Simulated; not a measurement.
`FCCCC(F)F`. Charge 0, multiplicity 1. The geometry is a stationary point of PBE0-D4/def2-TZVP. It is one conformer, not always the lowest.

```xyz
14

F    -0.576   -1.696    1.047
C     0.008   -1.708   -0.213
C    -0.181   -0.385   -0.909
C     0.505    0.796   -0.236
C    -0.190    1.295    1.004
F     0.488    2.366    1.498
F    -1.443    1.729    0.692
H    -0.459   -2.519   -0.780
H     1.070   -1.938   -0.075
H    -1.250   -0.182   -1.025
H     0.225   -0.500   -1.920
H     0.555    1.645   -0.923
H     1.533    0.540    0.039
H    -0.285    0.556    1.802
```

Problem. What is the dipole moment at ωB97M-V/def2-TZVPP? (Best estimate.)

Solution. The program gave: 3.32 D, with components (1.44, -1.91, -2.31) D in this frame, pointing from negative to positive charge.

Problem. And with PBE, r2SCAN, B3LYP? (An estimate is asked.)

Solution. The calculation gave: PBE 3.11 D, r2SCAN 3.24 D, B3LYP 3.33 D.

Problem. Give the Mulliken charges with ωB97M-V, PBE, r2SCAN in def2-TZVPP. (Estimate.)

Solution. The calculation gave: 
```json
{"atom": "F1", "ωB97M-V": "-0.24", "PBE": "-0.21", "r2SCAN": "-0.25"}
{"atom": "C2", "ωB97M-V": "0.03", "PBE": "0.04", "r2SCAN": "0.15"}
{"atom": "C3", "ωB97M-V": "-0.19", "PBE": "-0.11", "r2SCAN": "-0.04"}
{"atom": "C4", "ωB97M-V": "-0.18", "PBE": "-0.10", "r2SCAN": "-0.03"}
{"atom": "C5", "ωB97M-V": "0.28", "PBE": "0.23", "r2SCAN": "0.33"}
{"atom": "F6", "ωB97M-V": "-0.20", "PBE": "-0.17", "r2SCAN": "-0.21"}
{"atom": "F7", "ωB97M-V": "-0.20", "PBE": "-0.17", "r2SCAN": "-0.21"}
{"atom": "H8", "ωB97M-V": "0.11", "PBE": "0.08", "r2SCAN": "0.04"}
{"atom": "H9", "ωB97M-V": "0.09", "PBE": "0.06", "r2SCAN": "0.03"}
{"atom": "H10", "ωB97M-V": "0.11", "PBE": "0.08", "r2SCAN": "0.05"}
{"atom": "H11", "ωB97M-V": "0.10", "PBE": "0.07", "r2SCAN": "0.03"}
{"atom": "H12", "ωB97M-V": "0.11", "PBE": "0.08", "r2SCAN": "0.04"}
{"atom": "H13", "ωB97M-V": "0.09", "PBE": "0.06", "r2SCAN": "0.03"}
{"atom": "H14", "ωB97M-V": "0.09", "PBE": "0.06", "r2SCAN": "0.05"}
```

B3LYP here is the variant with VWN-RPA as its local correlation; programs differ in this.

Wall times of runs on this molecule (14 atoms): PBE0-D4/def2-TZVPP single point, 4.6 s; B97M-V/def2-TZVPP single point, 14 s; wB97M-V/def2-TZVPP single point, 17 s; PBE0-D4/def2-TZVP relaxation, 39 s; PBE0-D4/def2-TZVP vibrational analysis, 5.3 min. They ran on 4 threads of Arm Neoverse V2. The hosts were shared with other jobs. The program was a development build.
